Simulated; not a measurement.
Md, 101 electrons, occupied as [Rn] 5f13 7s2. Calculated with a radial shooting solver on a logarithmic mesh with Libxc functionals: Dirac Kohn-Sham, PBE, spin-unpolarised, spherical densities, finite nucleus; open shells fill j = l - 1/2 first; Fermi nuclear charge, rms radius 5.89 fm (estimated from 0.836 A^(1/3) + 0.57 fm).

Normalised radial functions P(r) = r R(r) (large component), r in bohr:

```
   r/bohr * 5d5/2, o 5f7/2 (the largest magnitude, 1.28, reaches the edge; | marks zero, & curves that meet)
   0.0018                             &
 0.002908                             &
 0.004738                             &
 0.007656                             &
  0.01237                             o*
  0.02016                             o *
  0.03257                             o    *
  0.05264                             |o       *
  0.08576                             |   o      *
   0.1386                             *        o
    0.224             *               |          o
   0.3649                           * o
   0.5897            o                |                          *
   0.9529        o                    |                   *
    1.552                 o           |   *
    2.509                        o    *
    4.054                            o*
    6.605                             &
    10.67                             &
```

5d5/2: eigenvalue -134.66 eV, 2 radial nodes at r = 0.140, 0.374 bohr, <r> = 0.742 bohr, 90 % of the charge inside 1.08 bohr. 5f7/2: eigenvalue -4.284 eV, 1 radial node at r = 0.367 bohr, <r> = 1.12 bohr, 90 % of the charge inside 1.83 bohr.

Timing: the calculation behind this needed 0.17 s (wall time) on one thread (processor not recorded).
